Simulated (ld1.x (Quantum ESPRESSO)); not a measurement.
# Scattering properties, PAW potential for aluminium

```json
{"Element": "aluminium (Al)", "Generator": "ld1.x (Quantum ESPRESSO) 7.5", "Type": "PAW", "Functional": "Wu–Cohen", "Relativity": "non-relativistic", "Frozen core": "[Ne]", "Valence charge": "3", "Reference configuration": "3s2 3p1", "Partial waves": "3s (bound): rcut 1.35, rcutus 1.90 bohr; 3s channel at 1.45 Ry: rcut 1.35, rcutus 1.90 bohr; 3p (bound): rcut 1.50, rcutus 1.80 bohr; 3p channel at 0.85 Ry: rcut 1.50, rcutus 1.80 bohr", "Local potential": "all-electron potential smoothed inside 1.85 bohr (lloc = -1)", "Core correction": "Bessel-smoothed model core inside 1.65 bohr", "Augmentation charge": "PSQ, inside the norm-conserving radii"}
```

The phase is arctan(r·u′/u) with u = r·R(r), unwrapped; energies in Ry, scanned from -3 to 5 Ry. A pole is an energy at which the radial function vanishes at the test radius. The pseudo phase is shifted by a multiple of π to meet the all-electron one at the reference energy, and phase errors are pseudo minus all-electron; the curves can meet again beyond the range given. Levels narrower than the energy grid can be missing from the lists of poles.

```
channel  radius (bohr)  reference energy (Ry)  poles, all-electron  poles, pseudo  unbroken range about the reference energy with phases within 0.05 rad  phase error 1 Ry above the reference energy (rad)
      s           2.05                  -0.57                 2.81           2.80                                                        the whole range                                             -0.000
      p           2.05                  -0.20                 3.64     3.09, 4.85                                                              below 3.1                                             -0.000
```

Phases in the p channel:

| E (Ry) | all-electron | pseudo |
| --- | --- | --- |
| -3.00 | 1.265 | 1.261 |
| -2.76 | 1.249 | 1.245 |
| -2.52 | 1.231 | 1.228 |
| -2.28 | 1.210 | 1.207 |
| -2.04 | 1.185 | 1.183 |
| -1.80 | 1.156 | 1.155 |
| -1.56 | 1.121 | 1.120 |
| -1.32 | 1.078 | 1.077 |
| -1.08 | 1.022 | 1.022 |
| -0.84 | 0.950 | 0.950 |
| -0.60 | 0.853 | 0.853 |
| -0.36 | 0.717 | 0.717 |
| -0.12 | 0.521 | 0.521 |
| 0.12 | 0.245 | 0.245 |
| 0.36 | -0.108 | -0.108 |
| 0.60 | -0.470 | -0.470 |
| 0.84 | -0.764 | -0.764 |
| 1.08 | -0.975 | -0.975 |
| 1.32 | -1.122 | -1.122 |
| 1.56 | -1.227 | -1.228 |
| 1.80 | -1.305 | -1.307 |
| 2.04 | -1.364 | -1.369 |
| 2.28 | -1.412 | -1.419 |
| 2.52 | -1.450 | -1.463 |
| 2.76 | -1.483 | -1.504 |
| 3.00 | -1.511 | -1.550 |
| 3.24 | -1.535 | -1.622 |
| 3.48 | -1.557 | -1.936 |
| 3.72 | -1.578 | -4.425 |
| 3.96 | -1.596 | -4.596 |
| 4.20 | -1.614 | -4.648 |
| 4.44 | -1.632 | -4.678 |
| 4.68 | -1.649 | -4.699 |
| 4.92 | -1.666 | -4.717 |

Time and hardware: the calculation behind this needed 1.9 s (wall time) on one thread (processor not recorded).
